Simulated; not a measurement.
Relaxation of C2H6BeO⁺, that is BeMe(OMe) with one electron fewer with UKS r2SCAN-D4/def2-TZVP.

```sh
$ dft run in.yaml --threads 4 --pin off --events-out ev --progress --plain --max-ram 3916MiB
```

```yaml
crystal:
  periodic: [false, false, false]
  atoms:
    - {symbol: Be, position_ang: [0.026898, -0.185204, 0.533891]}
    - {symbol: C, position_ang: [0.111235, -0.734348, 2.127870]}
    - {symbol: H, position_ang: [-0.850483, -0.649677, 2.643898]}
    - {symbol: H, position_ang: [0.837728, -0.168393, 2.719735]}
    - {symbol: H, position_ang: [0.408566, -1.786331, 2.185371]}
    - {symbol: O, position_ang: [-0.041384, 0.266689, -0.777377]}
    - {symbol: C, position_ang: [-0.108898, 0.718889, -2.082818]}
    - {symbol: H, position_ang: [-1.048399, 1.254337, -2.261212]}
    - {symbol: H, position_ang: [-0.054794, -0.118344, -2.788015]}
    - {symbol: H, position_ang: [0.719521, 1.402382, -2.301343]}
basis:
  gaussian: {orbitals: def2-TZVP}
total_charge: 1
magnetization: {spin_polarized: true, initial_magnetization: 1}
hamiltonian: {xc: r2scan, dispersion: d4}
scf: {lower_state_search: "off"}
output: {orbitals: {seedname: orbitals}}
relax: {f_tol: 0.02, max_steps: 100}
```

It took 46 s on 4 threads of Arm Neoverse V1 on a shared host.

Positions (Å) and forces (eV/Å) at steps 1, 2, 3, 4, 5, 7, 10, 11, 13, 15, 16, 18 of 18:

```xyz
10
step=1 energy=-4610.5975 eV
Be    0.027   -0.185    0.534   -0.039    0.468    0.947
C     0.111   -0.734    2.128    0.149   -1.312    1.886
H    -0.850   -0.650    2.644   -0.444    0.196   -0.578
H     0.838   -0.168    2.720    0.360    0.486   -0.581
H     0.409   -1.786    2.185    0.010   -0.011   -0.363
O    -0.041    0.267   -0.777   -0.076    0.283   -1.977
C    -0.109    0.719   -2.083    0.014    1.033    0.808
H    -1.048    1.254   -2.261   -0.285   -0.389    0.034
H    -0.055   -0.118   -2.788    0.004   -0.422   -0.209
H     0.720    1.402   -2.301    0.306   -0.334    0.032
10
step=2 energy=-4610.8502 eV
Be    0.020   -0.117    0.579   -0.060    0.539   -0.002
C     0.115   -0.774    2.159    0.078   -0.762    0.994
H    -0.893   -0.648    2.587    0.069    0.058   -0.349
H     0.872   -0.141    2.657   -0.041    0.049   -0.388
H     0.417   -1.828    2.157   -0.056    0.223   -0.073
O    -0.045    0.314   -0.762   -0.003   -0.040   -0.309
C    -0.108    0.740   -2.066    0.004    0.295    0.193
H    -1.077    1.220   -2.267    0.067   -0.119    0.006
H    -0.053   -0.141   -2.735   -0.002   -0.117   -0.088
H     0.753    1.377   -2.308   -0.056   -0.126    0.015
10
step=3 energy=-4610.9389 eV
Be    0.006    0.003    0.637   -0.039    0.296   -0.680
C     0.120   -0.827    2.183   -0.024    0.017    0.090
H    -0.917   -0.658    2.519    0.204   -0.043   -0.071
H     0.892   -0.133    2.573   -0.153   -0.160   -0.098
H     0.425   -1.870    2.146   -0.021    0.111    0.039
O    -0.052    0.377   -0.728    0.037   -0.192    0.955
C    -0.107    0.740   -2.048   -0.019   -0.270   -0.419
H    -1.077    1.195   -2.284    0.099    0.046    0.032
H    -0.049   -0.181   -2.677    0.000    0.169    0.121
H     0.759    1.353   -2.321   -0.084    0.026    0.031
10
step=4 energy=-4610.9586 eV
Be   -0.003    0.065    0.655   -0.019    0.163   -0.573
C     0.119   -0.835    2.173   -0.028    0.055    0.030
H    -0.917   -0.673    2.501    0.095   -0.031   -0.027
H     0.890   -0.140    2.555   -0.064   -0.080   -0.038
H     0.432   -1.872    2.115   -0.005    0.035    0.010
O    -0.056    0.406   -0.705    0.027   -0.135    0.818
C    -0.106    0.728   -2.042   -0.017   -0.205   -0.374
H    -1.068    1.191   -2.287    0.065    0.033    0.021
H    -0.049   -0.206   -2.642   -0.003    0.137    0.112
H     0.759    1.336   -2.323   -0.050    0.027    0.021
10
step=5 energy=-4610.9767 eV
Be   -0.013    0.165    0.680    0.008   -0.031    0.055
C     0.117   -0.841    2.152    0.019   -0.053    0.048
H    -0.921   -0.693    2.471    0.001    0.006    0.001
H     0.894   -0.153    2.527   -0.011    0.003   -0.002
H     0.435   -1.871    2.035   -0.010    0.031   -0.011
O    -0.062    0.457   -0.658   -0.005    0.068   -0.097
C    -0.104    0.705   -2.027   -0.005   -0.086   -0.087
H    -1.054    1.175   -2.291    0.010    0.006    0.023
H    -0.044   -0.255   -2.566    0.000    0.052    0.048
H     0.755    1.311   -2.324   -0.007    0.003    0.023
10
step=7 energy=-4610.9775 eV
Be   -0.002    0.168    0.678    0.004   -0.028    0.004
C     0.113   -0.842    2.158   -0.009    0.002   -0.002
H    -0.923   -0.702    2.480   -0.012    0.003    0.000
H     0.884   -0.151    2.536    0.013    0.014    0.003
H     0.438   -1.867    2.024    0.005   -0.007   -0.011
O    -0.056    0.463   -0.662    0.009    0.019    0.049
C    -0.104    0.703   -2.031   -0.045    0.009   -0.028
H    -1.053    1.179   -2.289    0.006   -0.002   -0.003
H    -0.050   -0.257   -2.564    0.011   -0.007   -0.005
H     0.754    1.308   -2.331    0.018   -0.003   -0.007
10
step=10 energy=-4610.9785 eV
Be    0.079    0.184    0.680    0.004   -0.014    0.040
C     0.087   -0.845    2.160   -0.003   -0.031   -0.039
H    -0.948   -0.772    2.497    0.050   -0.009   -0.015
H     0.815   -0.115    2.565   -0.021   -0.020   -0.015
H     0.478   -1.841    1.968   -0.033    0.080    0.028
O    -0.013    0.495   -0.655    0.012   -0.001   -0.048
C    -0.114    0.700   -2.030    0.004   -0.059   -0.012
H    -1.047    1.212   -2.266    0.025    0.012    0.008
H    -0.099   -0.276   -2.540    0.003    0.046    0.032
H     0.763    1.257   -2.379   -0.042   -0.004    0.021
10
step=11 energy=-4610.9790 eV
Be    0.085    0.181    0.678    0.007   -0.008    0.034
C     0.086   -0.845    2.158   -0.008   -0.033   -0.017
H    -0.950   -0.773    2.494    0.039   -0.007   -0.014
H     0.811   -0.113    2.564   -0.014   -0.014   -0.016
H     0.479   -1.841    1.975   -0.025    0.067    0.019
O    -0.009    0.493   -0.656    0.012   -0.005   -0.052
C    -0.115    0.699   -2.030   -0.006   -0.021    0.000
H    -1.047    1.215   -2.261    0.017   -0.001    0.006
H    -0.102   -0.275   -2.541    0.006    0.036    0.024
H     0.760    1.258   -2.380   -0.027   -0.014    0.016
10
step=13 energy=-4610.9810 eV
Be    0.201    0.142    0.664   -0.010    0.006   -0.046
C     0.057   -0.845    2.150    0.037    0.037    0.020
H    -0.979   -0.791    2.471   -0.017    0.003    0.006
H     0.748   -0.076    2.560   -0.021   -0.011    0.002
H     0.488   -1.830    2.007    0.003   -0.024   -0.009
O     0.067    0.478   -0.664    0.007   -0.013   -0.011
C    -0.126    0.696   -2.026   -0.008    0.000    0.031
H    -1.061    1.228   -2.197    0.009    0.000    0.006
H    -0.124   -0.267   -2.550   -0.003   -0.011   -0.003
H     0.728    1.265   -2.416    0.002    0.012    0.005
10
step=15 energy=-4610.9819 eV
Be    0.267    0.078    0.638    0.009    0.028   -0.048
C     0.048   -0.835    2.164   -0.027   -0.007    0.000
H    -0.995   -0.759    2.457    0.015   -0.003    0.008
H     0.732   -0.061    2.573    0.000   -0.002    0.003
H     0.465   -1.831    2.045    0.003    0.001    0.004
O     0.119    0.429   -0.684   -0.011   -0.002   -0.056
C    -0.130    0.693   -2.030   -0.012    0.000    0.056
H    -1.081    1.213   -2.145    0.021   -0.010    0.008
H    -0.114   -0.244   -2.598    0.007    0.005    0.010
H     0.689    1.316   -2.419   -0.005   -0.010    0.016
10
step=16 energy=-4610.9821 eV
Be    0.288    0.068    0.631   -0.003   -0.001   -0.007
C     0.042   -0.832    2.165    0.003    0.004   -0.010
H    -0.999   -0.753    2.464    0.005    0.002   -0.001
H     0.729   -0.060    2.573   -0.002    0.003    0.000
H     0.456   -1.830    2.048   -0.003    0.003   -0.006
O     0.133    0.420   -0.690   -0.021    0.002   -0.043
C    -0.132    0.691   -2.031    0.038   -0.012    0.052
H    -1.087    1.206   -2.134    0.003   -0.005    0.002
H    -0.107   -0.239   -2.607   -0.010    0.002    0.005
H     0.677    1.329   -2.419   -0.010    0.002    0.007
10
step=18 energy=-4610.9824 eV
Be    0.282    0.072    0.632    0.002   -0.004    0.011
C     0.041   -0.830    2.165    0.008    0.016   -0.008
H    -0.994   -0.737    2.480   -0.003   -0.003    0.003
H     0.744   -0.070    2.567   -0.004   -0.006   -0.001
H     0.437   -1.832    2.029    0.000   -0.005    0.003
O     0.128    0.418   -0.689   -0.004    0.002   -0.007
C    -0.130    0.688   -2.030    0.003   -0.015    0.004
H    -1.092    1.187   -2.138    0.001    0.003   -0.003
H    -0.086   -0.240   -2.608   -0.001    0.007    0.000
H     0.669    1.343   -2.409   -0.001    0.005   -0.002
```
